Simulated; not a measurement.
Results of a calculation; reference values are marked as such.
Cm65+, configuration [Ar] 3d10 4s2 4p1 (the NIST ground configuration).

Code: a radial shooting solver on a logarithmic mesh with Libxc functionals. Model: scalar-relativistic Kohn-Sham, SCAN, spin-unpolarised, spherical densities, finite nucleus; meta-GGA in the generalised Kohn-Sham scheme; Fermi nuclear charge, rms radius 5.8153 fm.

Energy parts (Ry):
total: -54926.1759
kinetic: 67064.7999
electron-nucleus: -129704.2560
Hartree: 8407.1779
exchange-correlation: -693.8977

Orbitals (lengths in bohr, moments of r in powers of bohr; r(90%) holds 90 % of the orbital's charge):
1s: occ. 2; eigenvalue (Ry) -9775.609; <r> 0.01280; r(90%) 0.0238
2s: occ. 2; eigenvalue (Ry) -2104.281; <r> 0.05359; r(90%) 0.0839
2p: occ. 6; eigenvalue (Ry) -1776.646; <r> 0.05050; r(90%) 0.0827
3s: occ. 2; eigenvalue (Ry) -748.7782; <r> 0.1362; r(90%) 0.200
3p: occ. 6; eigenvalue (Ry) -657.0951; <r> 0.1404; r(90%) 0.209
3d: occ. 10; eigenvalue (Ry) -585.8453; <r> 0.1273; r(90%) 0.195
4s: occ. 2; eigenvalue (Ry) -369.0460; <r> 0.2688; r(90%) 0.380
4p: occ. 1; eigenvalue (Ry) -334.5071; <r> 0.2813; r(90%) 0.401

The highest occupied level is 4p at -4551.2 eV. The density falls to 0.001 e/bohr^3 at r = 0.69 bohr. Summed over all electrons, <r^2> = 0.6459 bohr^2, which gives a Langevin (diamagnetic) susceptibility term of -0.512 x 10^-6 cm^3/mol. For comparison, the ionisation energy in NIST's Atomic Spectra Database is 4880 eV (theoretical). In exact Kohn-Sham theory the highest level is minus the ionisation energy, but local and semilocal functionals leave it too shallow, through self-interaction and a potential that decays too fast; potentials with the right tail come closer.

Beside tabulated values, note that spin-unpolarised runs miss the spin-polarisation part of the exchange energy of open shells, and scalar-relativistic runs lack spin-orbit coupling.

The calculation behind this took 0.1 s of wall time on one thread (processor not recorded).
